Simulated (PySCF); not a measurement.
How a substituent moves the core levels near it

Parent: `CC(=O)[SiH3]`, numbered `[CH3:1][C:2](=[O:3])[SiH3:4]`. One hydrogen on Si4 is replaced. Level of theory: delta-SCF UKS SCAN, pcX-2 on the ionised atom, pcseg-1 elsewhere, spin-free X2C in PySCF 2.14.0. These are vertical core ionisation energies against the vacuum level, from separate self-consistent calculations with and without the core hole. Geometries: PBE0-D3(BJ)/def2-SVP; isolated species, one conformer each.

The parent's lines: C1 C 1s 291.20 eV; C2 C 1s 293.14 eV; O3 O 1s 537.89 eV; Si4 Si 1s 1846.68 eV; Si4 Si 2p3/2 107.00 eV.

The 2p values add to the ΔSCF energy of one spin-free hole a correction within the shell (spin–orbit coupling, ligand field). 2p1/2 minus 2p3/2 (ligand field included): Si 0.62 eV.

Question: Order the derivatives by the Si 2p3/2 binding energy of the substituted atom, lowest first.
A. CONMe2: `CC(=O)[SiH2]C(=O)N(C)C`
B. Br: `CC(=O)[SiH2]Br`
C. F: `CC(=O)[SiH2]F`

Answer: A (106.67 eV), B (107.81 eV), C (108.23 eV).

Q: How do the binding energies of the substituted atom and of the parent's carbons near it change?

A: Changes against the parent, in eV:

| substituent | molecule | Si 2p3/2 of the substituted atom | its change | C two bonds away |
| --- | --- | --- | --- | --- |
| CONMe2 | CC(=O)[SiH2]C(=O)N(C)C | 106.67 | -0.33 | -0.18 |
| Br | CC(=O)[SiH2]Br | 107.81 | +0.81 | +0.11 |
| F | CC(=O)[SiH2]F | 108.23 | +1.23 | +0.14 |

At the substituted atom the change runs from -0.33 eV (CONMe2) to +1.23 eV (F). The mean size of the change is 0.79 eV at the site, 0.14 eV two bonds away.

Q: List all computed levels of each derivative.

A: 
- `CC(=O)[SiH2]C(=O)N(C)C`: C 1s: 291.02 (area 1), 291.65 (area 2), 292.72 (area 1) eV; N 1s: 405.61 eV; O 1s: 536.49 (area 1), 537.49 (area 1) eV; Si 1s: 1846.35 eV; Si 2p3/2: 106.67 eV
- `CC(=O)[SiH2]Br`: C 1s: 291.31 (area 1), 293.35 (area 1) eV; O 1s: 538.14 eV; Si 1s: 1847.59 eV; Si 2p3/2: 107.81 eV
- `CC(=O)[SiH2]F`: C 1s: 291.34 (area 1), 293.36 (area 1) eV; O 1s: 538.17 eV; F 1s: 692.52 eV; Si 1s: 1848.08 eV; Si 2p3/2: 108.23 eV

Areas count equivalent atoms. The 2p values aren't plain energy differences: one relaxed spin-free 2p hole is combined with a matrix within the shell (ground-state 2p orbital-energy differences and spin–orbit coupling). 2p3/2, the mean of its two sublevels, lies a third of the splitting below the shell's mean and 2p1/2 two thirds above it; the statistical areas are 2:1. 3 of these hole states are spin-contaminated (⟨S²⟩ up to 0.87, against 0.75; counted from 0.85) and less certain. Lists may lack sites without a reliable hole state.

Time and hardware: 4 timed runs behind this (inputs of 10 to 20 atoms) took 55 s to 3.2 min of wall time each, on one thread of Arm Neoverse V1 or Intel Xeon at 2.5 GHz. The hosts were shared with other jobs.
